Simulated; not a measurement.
Calculated with an electronic-structure code (gas phase, PBE0-D4/def2-TZVP geometries, no zero-point term in ΔE). CCSD(T)/CBS adds triple-zeta CCSD(T) − MP2 to the extrapolated MP2 energy (def2 sets, frozen cores). This one scheme is used for every species. Functionals use def2-TZVPP. B3LYP here is the variant with VWN-RPA as its local correlation; programs differ in this. For Ge outer-core shells are correlated without core-valence functions, which leaves a few kJ/mol of doubt a bond. Scalar relativity is left out up to krypton.

`[F][GeH2][GeH3]` + `N#[C][AlH][Cl]` → `[F][GeH]([Cl])[GeH3]` + `N#[C][AlH2]`  (redistribution)

```
             level  ΔE (kJ/mol)
            PBE-D4         75.4
         revPBE-D4         73.4
          B3LYP-D4         76.6
           ωB97X-V         77.4
            B2PLYP         80.2
           r2SCAN0         82.7
SCS-MP2/def2-TZVPP         79.4
   CCSD/def2-TZVPP         81.3
```

Task: What does CCSD(T)/CBS give? (Estimate.)

Result: The calculation gave: +82.0 kJ/mol. The listed levels differ from it by -6.6, -8.6, -5.4, -4.6, -1.8, 0.7, -2.6, -0.7 kJ/mol.

Largest T1 diagnostic among the species: 0.013.

Leaving LDA and LC-ωPBE aside and taking each functional with its dispersion term where it has one, the values, not all of them listed here, spread over 8.9 kJ/mol, from revPBE-D4 to r2SCAN0-D4. From BLYP to BHLYP (50 % exact exchange), in def2-TZVPP and without D4, ΔE moves by +3.7 kJ/mol.

CCSD(T)/CBS has its own doubt, a few kJ/mol and more with outer-core shells, so smaller differences from it don't rank the levels.

Wall-clock times of runs on species here (5 to 8 atoms): revPBE-D4/def2-TZVPP single point (4 runs), 0.85 to 1.9 s each; PBE0-D4/def2-TZVPP single point (4 runs), 0.85 to 3.6 s each; wB97X-V/def2-TZVPP single point (4 runs), 3 to 8.5 s each; PBE0-D4/def2-TZVP vibrational analysis (4 runs), 35 s to 2.6 min each. They ran on 2 to 4 threads of AMD EPYC 7R13 or Arm Neoverse V2 (where recorded). Some hosts were shared with other jobs. The program was a development build.
